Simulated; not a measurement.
A short molecular-dynamics run on Cu2(O2CCF3)4(NCMe)2 (C₁₂H₆Cu₂F₁₂N₂O₈).

```yaml
crystal:
  periodic: [false, false, false]
  atoms:
    - {symbol: Cu, position_ang: [0.100529, -0.572649, -1.282509]}
    - {symbol: N, position_ang: [0.592548, -0.476392, -3.402753]}
    - {symbol: C, position_ang: [1.428534, 0.180921, -3.889618]}
    - {symbol: C, position_ang: [2.487720, 1.033339, -4.394593]}
    - {symbol: Cu, position_ang: [-0.090096, -0.373738, 1.351529]}
    - {symbol: N, position_ang: [-0.578614, 0.047577, 3.432845]}
    - {symbol: C, position_ang: [-1.401420, 0.786559, 3.813504]}
    - {symbol: C, position_ang: [-2.443433, 1.725546, 4.182300]}
    - {symbol: O, position_ang: [-1.134471, 1.023825, -1.346806]}
    - {symbol: C, position_ang: [-1.742191, 1.354762, -0.293541]}
    - {symbol: C, position_ang: [-2.789861, 2.490872, -0.477717]}
    - {symbol: F, position_ang: [-3.384248, 2.812469, 0.690825]}
    - {symbol: F, position_ang: [-2.187922, 3.595048, -0.959097]}
    - {symbol: F, position_ang: [-3.743890, 2.107747, -1.343171]}
    - {symbol: O, position_ang: [-1.616287, 0.900452, 0.875065]}
    - {symbol: O, position_ang: [1.661858, 0.716624, -0.997778]}
    - {symbol: C, position_ang: [1.802347, 1.334965, 0.091045]}
    - {symbol: C, position_ang: [2.891640, 2.446509, 0.111378]}
    - {symbol: F, position_ang: [3.875425, 2.111659, 0.964843]}
    - {symbol: F, position_ang: [2.354072, 3.614225, 0.508728]}
    - {symbol: F, position_ang: [3.437059, 2.629240, -1.109974]}
    - {symbol: O, position_ang: [1.188369, 1.179762, 1.180715]}
    - {symbol: O, position_ang: [-1.480338, -1.791630, -1.115678]}
    - {symbol: C, position_ang: [-1.817395, -2.220059, 0.021143]}
    - {symbol: C, position_ang: [-2.989444, -3.244621, 0.044052]}
    - {symbol: F, position_ang: [-3.195193, -3.788484, -1.162286]}
    - {symbol: F, position_ang: [-2.741261, -4.228344, 0.924803]}
    - {symbol: F, position_ang: [-4.117095, -2.603365, 0.424530]}
    - {symbol: O, position_ang: [-1.365962, -1.911487, 1.158529]}
    - {symbol: O, position_ang: [1.332961, -2.099475, -0.860114]}
    - {symbol: C, position_ang: [1.770899, -2.256129, 0.313028]}
    - {symbol: C, position_ang: [2.838001, -3.381082, 0.456394]}
    - {symbol: F, position_ang: [3.414846, -3.366055, 1.664928]}
    - {symbol: F, position_ang: [3.795935, -3.231845, -0.478490]}
    - {symbol: F, position_ang: [2.246001, -4.578996, 0.275549]}
    - {symbol: O, position_ang: [1.454024, -1.650173, 1.372164]}
    - {symbol: H, position_ang: [2.091263, 1.759269, -5.131323]}
    - {symbol: H, position_ang: [2.916871, 1.583977, -3.532103]}
    - {symbol: H, position_ang: [3.283394, 0.429015, -4.872743]}
    - {symbol: H, position_ang: [-3.250190, 1.215638, 4.744494]}
    - {symbol: H, position_ang: [-2.032214, 2.546362, 4.802046]}
    - {symbol: H, position_ang: [-2.862754, 2.148161, 3.245900]}
basis:
  gaussian: {orbitals: "6-31G*", fitting: {mean_field: def2-universal-jkfit}}
magnetization: {spin_polarized: true, initial_magnetization: 2}
hamiltonian: {xc: {name: r2SCAN}, dispersion: d3bjatm}
md: {timestep: 2 fs, n_steps: 25, ensemble: nvt_langevin, temperature: 1000, initial_velocities: maxwell_boltzmann, friction: 0.01, seed: 738}
scf: {omitted_lower_state_checks: [starts]}
```

```sh
$ dft run in.yaml --threads 2 --pin off --events-out ev --progress --plain --max-ram 32768MiB --backend cuda --devices 0, --max-vram 18GiB
```

```tsv
step	time (fs)	potential energy (eV)	kinetic (eV)	T (K)
0	0.0	-153744.0055	5.2997	976
1	2.0	-153743.3119	4.8208	888
2	4.0	-153742.5794	3.8506	709
3	6.0	-153741.8350	3.0758	567
4	8.0	-153741.5702	2.9183	538
5	10.0	-153741.8497	3.1141	574
6	12.0	-153741.9052	3.2602	601
7	14.0	-153742.3176	3.5135	647
8	16.0	-153742.1183	3.4267	631
9	18.0	-153741.7926	3.2507	599
10	20.0	-153741.7256	3.3461	616
11	22.0	-153741.3037	3.3160	611
12	24.0	-153741.4304	3.2997	608
13	26.0	-153741.3485	3.2637	601
14	28.0	-153741.4109	3.4304	632
15	30.0	-153741.5968	3.6675	676
16	32.0	-153741.1689	3.2876	606
17	34.0	-153741.3698	3.3966	626
18	36.0	-153741.1576	3.2672	602
19	38.0	-153740.9101	3.0508	562
20	40.0	-153741.0796	3.1775	585
21	42.0	-153741.1161	3.4049	627
22	44.0	-153741.5863	3.7148	684
23	46.0	-153741.8310	4.1073	757
24	48.0	-153741.6568	3.9969	736
25	50.0	-153741.5387	3.9001	718
```

Velocities are drawn at the set temperature; a run this short doesn't reach equilibrium. Under Langevin dynamics the printed temperature counts 3N degrees of freedom, so it starts below the set value.

The 6-31G sets use Cartesian d functions.

Frames (Å, forces in eV/Å):

```xyz
42
time=0.0 fs
Cu    0.101   -0.573   -1.283   -0.050   -0.038    0.237
N     0.593   -0.476   -3.403    0.441    0.385   -0.008
C     1.429    0.181   -3.890   -0.420   -0.317    0.298
C     2.488    1.033   -4.395    0.263    0.209   -0.111
Cu   -0.090   -0.374    1.352    0.046   -0.073   -0.229
N    -0.579    0.048    3.433   -0.434    0.391   -0.052
C    -1.401    0.787    3.814    0.413   -0.366   -0.245
C    -2.443    1.726    4.182   -0.259    0.229    0.077
O    -1.134    1.024   -1.347    0.267   -0.372    0.133
C    -1.742    1.355   -0.294    0.035   -0.042    0.032
C    -2.790    2.491   -0.478    0.150   -0.175    0.062
F    -3.384    2.812    0.691    0.092   -0.047   -0.176
F    -2.188    3.595   -0.959   -0.084   -0.155    0.052
F    -3.744    2.108   -1.343    0.137    0.058    0.106
O    -1.616    0.900    0.875    0.332   -0.248   -0.005
O     1.662    0.717   -0.998   -0.339   -0.235    0.036
C     1.802    1.335    0.091   -0.028   -0.052   -0.013
C     2.892    2.447    0.111   -0.163   -0.171   -0.036
F     3.875    2.112    0.965   -0.140    0.050   -0.105
F     2.354    3.614    0.509    0.075   -0.161   -0.039
F     3.437    2.629   -1.110   -0.083   -0.027    0.181
O     1.188    1.180    1.181   -0.278   -0.378   -0.082
O    -1.480   -1.792   -1.116    0.394    0.327    0.115
C    -1.817   -2.220    0.021    0.037    0.033   -0.033
C    -2.989   -3.245    0.044    0.207    0.167   -0.014
F    -3.195   -3.788   -1.162    0.018    0.069    0.167
F    -2.741   -4.228    0.925   -0.043    0.141   -0.113
F    -4.117   -2.603    0.425    0.148   -0.088   -0.041
O    -1.366   -1.911    1.159    0.314    0.398   -0.066
O     1.333   -2.099   -0.860   -0.310    0.405    0.003
C     1.771   -2.256    0.313   -0.045    0.028    0.037
C     2.838   -3.381    0.456   -0.177    0.200   -0.007
F     3.415   -3.366    1.665   -0.072   -0.012   -0.168
F     3.796   -3.232   -0.478   -0.134   -0.031    0.117
F     2.246   -4.579    0.276    0.085    0.164    0.011
O     1.454   -1.650    1.372   -0.391    0.311   -0.165
H     2.091    1.759   -5.131    0.129   -0.280    0.282
H     2.917    1.584   -3.532   -0.160   -0.204   -0.315
H     3.283    0.429   -4.873   -0.309    0.209    0.187
H    -3.250    1.216    4.744    0.313    0.172   -0.215
H    -2.032    2.546    4.802   -0.134   -0.316   -0.237
H    -2.863    2.148    3.246    0.157   -0.157    0.342
42
time=12.0 fs
Cu    0.080   -0.580   -1.275    0.101   -0.434    0.054
N     0.466   -0.457   -3.476    3.140    1.399    0.099
C     1.490    0.131   -3.678   -1.644    0.293   -0.843
C     2.501    1.074   -4.366   -2.202   -4.207   -0.707
Cu   -0.142   -0.357    1.328    0.031   -0.579   -0.182
N    -0.731   -0.064    3.440   -0.850    1.379    0.793
C    -1.426    0.772    3.907    2.510   -2.076   -1.424
C    -2.427    1.753    4.080   -1.835   -1.341    2.516
O    -1.157    1.001   -1.316   -0.706    0.293    1.104
C    -1.786    1.357   -0.254    1.088   -0.745   -0.961
C    -2.806    2.571   -0.498    1.127   -1.994    1.142
F    -3.403    2.914    0.657   -0.041    0.168   -0.038
F    -2.081    3.588   -0.944   -0.173    0.514   -0.324
F    -3.741    2.207   -1.370   -0.012    0.257   -0.236
O    -1.605    0.859    0.904   -0.640    0.994   -0.503
O     1.619    0.655   -1.087    0.028    0.925    1.957
C     1.777    1.253    0.049    1.770    0.071   -2.565
C     2.864    2.351    0.176   -0.027    2.916   -1.132
F     3.831    2.155    1.067   -0.451   -0.732    0.436
F     2.277    3.587    0.459   -0.412   -1.400    0.823
F     3.456    2.654   -0.974    0.695   -0.979   -1.391
O     1.236    1.123    1.132   -2.338   -1.303    2.123
O    -1.429   -1.836   -1.186    0.040   -0.675    1.083
C    -1.811   -2.284   -0.045   -0.248    1.506   -1.058
C    -2.975   -3.279    0.040   -0.266    0.719    0.280
F    -3.277   -3.871   -1.104   -0.200   -0.011   -0.163
F    -2.653   -4.222    0.946   -0.662    0.266   -0.094
F    -4.074   -2.515    0.463    1.169   -1.353   -0.373
O    -1.529   -1.856    1.098    1.385    0.488    0.424
O     1.430   -2.113   -0.916   -0.422    0.173    1.279
C     1.802   -2.272    0.310    0.423    1.580   -2.735
C     2.935   -3.326    0.405   -0.304   -0.512    2.478
F     3.455   -3.413    1.688    0.258    0.987   -1.365
F     3.918   -3.254   -0.510   -0.764    0.212    0.698
F     2.270   -4.475    0.310   -0.215   -1.131   -1.088
O     1.417   -1.623    1.305   -0.359   -0.127    0.693
H     1.906    1.692   -4.971   -0.957    1.386   -0.684
H     3.226    1.570   -3.846    1.504    1.412    2.336
H     3.044    0.452   -5.079    0.115   -0.344   -0.122
H    -3.313    1.156    4.439    0.388    0.635   -0.125
H    -2.301    2.574    4.777    0.530    0.171    0.047
H    -2.670    2.035    3.115   -0.577    1.202   -2.252
42
time=24.0 fs
Cu    0.076   -0.604   -1.270    0.108   -0.521   -0.228
N     0.447   -0.403   -3.479    1.566    0.536    1.026
C     1.467    0.176   -3.641   -4.084   -2.625   -0.377
C     2.391    0.926   -4.355    0.615    2.245    0.755
Cu   -0.210   -0.339    1.306    0.588   -1.289   -0.072
N    -0.865   -0.177    3.433   -0.313    2.222    1.420
C    -1.392    0.753    3.961   -1.171   -1.898   -2.347
C    -2.493    1.780    4.033    0.962   -0.115   -0.017
O    -1.221    0.957   -1.267    1.448   -1.157   -2.818
C    -1.793    1.291   -0.254   -1.108    0.806    2.727
C    -2.768    2.482   -0.431   -1.038    3.380   -1.550
F    -3.396    3.033    0.640    0.854   -1.205    0.359
F    -2.039    3.550   -0.974    0.139   -1.325    0.788
F    -3.761    2.329   -1.344    0.588   -1.243    0.379
O    -1.607    0.860    0.922   -0.872    0.945    0.086
O     1.560    0.627   -1.070    0.869    0.704   -0.363
C     1.791    1.227    0.008   -1.197    0.152    2.034
C     2.792    2.460    0.150    2.249   -5.176    0.559
F     3.728    2.155    1.174   -1.508    0.493   -1.228
F     2.148    3.497    0.458   -1.379    2.959    0.587
F     3.518    2.580   -0.956    0.069    0.608   -0.660
O     1.173    1.000    1.107    0.561    0.765   -0.588
O    -1.379   -1.912   -1.224    0.980    0.408   -1.369
C    -1.805   -2.268   -0.127    0.023    1.203    3.239
C    -2.938   -3.243    0.042   -0.518   -1.770   -1.756
F    -3.398   -3.946   -1.057    0.757    1.142    0.452
F    -2.590   -4.193    0.906   -0.178    0.041    0.776
F    -3.942   -2.484    0.456   -1.071   -0.054    0.655
O    -1.574   -1.776    1.062    0.912   -0.431   -1.862
O     1.488   -2.082   -0.980   -0.009    0.870   -0.210
C     1.910   -2.102    0.201   -0.895   -1.669    1.786
C     2.970   -3.263    0.520   -0.819   -1.195   -2.879
F     3.530   -3.369    1.691    0.430    1.028    0.638
F     3.918   -3.249   -0.488   -0.525    0.119    1.229
F     2.272   -4.457    0.363    0.252    1.145   -0.108
O     1.378   -1.605    1.242    0.196    0.330   -0.335
H     1.817    1.816   -4.649    0.255   -0.096   -0.724
H     3.104    1.320   -3.659    1.106    0.231    0.373
H     2.851    0.369   -5.132    0.456   -0.383   -0.988
H    -3.497    1.418    4.333    0.751   -0.274    0.014
H    -2.166    2.583    4.666   -0.067    0.534    0.826
H    -2.568    2.250    3.045    0.017   -0.440   -0.232
42
time=36.0 fs
Cu    0.066   -0.645   -1.287    0.708    0.413   -0.162
N     0.400   -0.444   -3.358    1.944    0.620   -0.531
C     1.379    0.109   -3.726   -2.060    0.299    0.323
C     2.404    0.946   -4.326    2.074   -0.299    0.254
Cu   -0.266   -0.340    1.287    1.042   -0.929    0.132
N    -0.941   -0.226    3.451    0.474   -0.336   -0.284
C    -1.548    0.681    3.848    1.208   -0.118    0.345
C    -2.399    1.801    4.084   -1.335   -0.566   -1.054
O    -1.232    0.878   -1.327   -1.181    0.294    2.676
C    -1.823    1.261   -0.224   -0.116    1.011   -2.422
C    -2.787    2.575   -0.453    0.162   -3.455    1.372
F    -3.338    3.049    0.674    0.131   -0.124    0.701
F    -1.995    3.441   -0.941    1.988    2.845   -1.316
F    -3.774    2.352   -1.291   -0.869   -0.537   -0.913
O    -1.662    0.896    0.961   -0.335    0.350   -0.161
O     1.558    0.695   -1.047   -0.362   -0.432   -0.650
C     1.723    1.197    0.082   -0.158   -0.423   -0.098
C     2.783    2.284    0.148   -0.264    3.865    1.146
F     3.557    2.183    1.242    0.124   -0.407   -1.244
F     1.973    3.494    0.474    1.665   -2.249   -1.457
F     3.557    2.553   -1.004   -1.858   -0.867    2.543
O     1.099    0.936    1.147    0.678    1.505    0.063
O    -1.279   -1.975   -1.280   -0.051    0.485    0.097
C    -1.778   -2.173   -0.141    0.351   -2.379   -1.618
C    -2.880   -3.254   -0.034   -0.877    0.355    1.575
F    -3.477   -3.917   -1.023    1.114    0.247   -0.742
F    -2.544   -4.155    0.912    0.267   -0.108   -0.300
F    -3.837   -2.466    0.486   -1.586    0.298    0.564
O    -1.501   -1.725    0.981    0.201    0.289    0.623
O     1.493   -2.017   -0.966    0.809    0.300   -0.677
C     1.954   -2.054    0.208   -2.947   -1.346    1.168
C     2.907   -3.258    0.501    1.250    0.900    2.214
F     3.633   -3.247    1.721   -1.913    0.427   -1.211
F     3.835   -3.267   -0.389    1.990    0.061   -2.391
F     2.261   -4.404    0.418   -0.953   -0.447    0.366
O     1.361   -1.537    1.196    0.716   -0.007    0.702
H     2.053    1.888   -4.796   -0.258   -0.339    0.788
H     3.338    1.144   -3.619   -2.092   -0.426   -1.321
H     2.731    0.343   -5.192    0.480    0.152    0.173
H    -3.316    1.266    4.402   -0.190    0.790    0.087
H    -2.130    2.587    4.822    0.175   -0.487   -0.766
H    -2.559    2.069    2.987   -0.145    0.774    1.406
42
time=50.0 fs
Cu    0.045   -0.695   -1.299    1.670    1.508   -0.107
N     0.352   -0.473   -3.319    0.503    0.595   -0.970
C     1.196    0.108   -3.886    2.358    0.129    0.085
C     2.445    0.879   -4.371   -0.777    0.660    1.385
Cu   -0.277   -0.375    1.315    1.253    0.998    0.018
N    -0.980   -0.315    3.467   -0.620    1.236   -0.281
C    -1.677    0.608    3.689    0.049   -1.497    0.311
C    -2.481    1.742    4.096   -1.018    0.630    0.182
O    -1.300    0.785   -1.254   -0.367    0.508    0.005
C    -1.838    1.304   -0.241   -0.180   -1.557   -0.355
C    -2.779    2.459   -0.392   -0.453    3.325   -1.655
F    -3.229    3.032    0.779    0.116   -1.302   -1.425
F    -1.913    3.447   -0.928   -1.497   -1.006    0.239
F    -3.857    2.270   -1.268    2.031    0.258    1.798
O    -1.704    0.969    0.950    0.661   -0.511    1.435
O     1.509    0.762   -1.046   -0.971   -0.916    1.405
C     1.680    1.191    0.145    0.514    0.702   -2.203
C     2.636    2.395    0.200    1.661   -4.535   -0.435
F     3.440    2.182    1.245    0.639    0.780    0.829
F     1.850    3.375    0.375   -1.044    3.822    0.134
F     3.465    2.491   -0.884   -0.927    0.608    0.348
O     1.123    0.982    1.245   -0.817   -0.258    0.133
O    -1.213   -2.021   -1.416   -1.210   -1.257    1.678
C    -1.652   -2.275   -0.242   -1.179   -0.144   -1.105
C    -2.877   -3.219    0.018    0.447   -0.516   -1.483
F    -3.437   -3.828   -1.089    1.052    0.583    1.231
F    -2.498   -4.146    0.916   -0.354   -0.085   -0.354
F    -3.812   -2.443    0.548   -0.725    0.142    0.343
O    -1.385   -1.732    0.859   -0.114   -0.815   -0.134
O     1.514   -1.963   -0.968    0.120   -0.912    1.523
C     1.798   -2.137    0.281    1.880    0.411   -2.879
C     2.966   -3.200    0.575   -2.044   -1.147   -2.768
F     3.610   -3.113    1.710   -0.182    0.086    0.268
F     3.861   -3.321   -0.458   -0.633    0.642    1.118
F     2.191   -4.372    0.487    1.042    0.679    0.846
O     1.350   -1.484    1.217   -0.698   -0.239    2.146
H     2.004    1.901   -4.541    0.711   -0.752   -0.636
H     3.220    1.093   -3.535   -1.557   -0.894   -0.761
H     3.024    0.433   -5.222   -1.084    0.358    0.482
H    -3.426    1.584    4.696    1.077   -0.822   -0.395
H    -1.803    2.302    4.763   -0.338    0.577   -0.481
H    -2.891    2.290    3.208    1.007   -0.072    0.483
```

Run time 6.3 min (2 threads of AMD EPYC 7R13 on a shared host and a share (18 GiB) of an NVIDIA H100 80GB HBM3), peak host memory 1.6 GiB.
